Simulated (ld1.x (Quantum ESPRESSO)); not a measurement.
# Am PAW: all-electron and pseudo phase curves

- Element: americium (Am)
- Generator: ld1.x (Quantum ESPRESSO) 7.5
- Type: PAW
- Functional: PBE
- Relativity: non-relativistic
- Frozen core: [Xe] 4f14 5d10 5f7
- Valence charge: 10
- Reference configuration: 6s2 6p6 6d0 7s1.5 7p0 (charge +0.5)
- Partial waves: 6s (bound): rcut 3.10, rcutus 3.30 bohr; 7s (bound): rcut 3.10, rcutus 3.30 bohr; 6p (bound): rcut 2.70, rcutus 3.50 bohr; 7p (bound, empty): rcut 2.70, rcutus 3.50 bohr; 6d (bound, empty): rcut 2.35, rcutus 3.15 bohr; 6d channel at 0.15 Ry: rcut 2.35, rcutus 3.15 bohr
- Local potential: all-electron potential smoothed inside 2.65 bohr (lloc = -1)
- Core correction: Bessel-smoothed model core inside 2.70 bohr
- Augmentation charge: PSQ, inside the norm-conserving radii

The phase is arctan(r·u′/u) with u = r·R(r), unwrapped; energies in Ry, scanned from -5 to 5 Ry. A pole is an energy at which the radial function vanishes at the test radius. The pseudo phase is shifted by a multiple of π to meet the all-electron one at the reference energy, and phase errors are pseudo minus all-electron; the curves can meet again beyond the range given. Levels narrower than the energy grid can be missing from the lists of poles.

Problem. For each channel, where are the poles, and over which energies does the pseudopotential scatter like the atom?

Solution.

```tsv
channel	radius (bohr)	reference energy (Ry)	poles, all-electron	poles, pseudo	unbroken range about the reference energy with phases within 0.05 rad	phase error 1 Ry above the reference energy (rad)
s	3.82	-0.39	-2.81, 1.00	-2.81, 1.02	below 2.5	+0.002
p	3.82	-0.23	-1.72, 1.72	-1.67, 1.40	-1.5 to 0.1	-0.057
d	3.82	-0.38	-0.05, 3.22	-0.05, 2.99	below 3.5	-0.000
```

The ghost test of this file was not conclusive. Its overlap operator is not positive definite in a basis up to 400 Ry (lowest eigenvalue p -0.38), so the file is unfit for use: the generalised eigenproblem breaks down once the basis is large enough, and its test numbers describe a broken file.

Phases in the d channel:

```csv
E (Ry),all-electron,pseudo
-5.00,1.450,1.450
-4.48,1.442,1.442
-3.96,1.434,1.433
-3.44,1.422,1.422
-2.92,1.408,1.408
-2.40,1.388,1.388
-1.88,1.357,1.357
-1.36,1.302,1.302
-0.84,1.132,1.132
-0.32,-1.165,-1.165
0.20,-1.692,-1.692
0.72,-1.905,-1.906
1.24,-2.703,-2.729
1.76,-4.296,-4.321
2.28,-4.567,-4.585
2.80,-4.664,-4.685
3.32,-4.722,-4.758
3.84,-4.772,-4.856
4.36,-4.833,-5.235
4.88,-4.944,-7.467
```

Run time: the calculation behind this took 2.7 s (wall time) on one thread (processor not recorded).
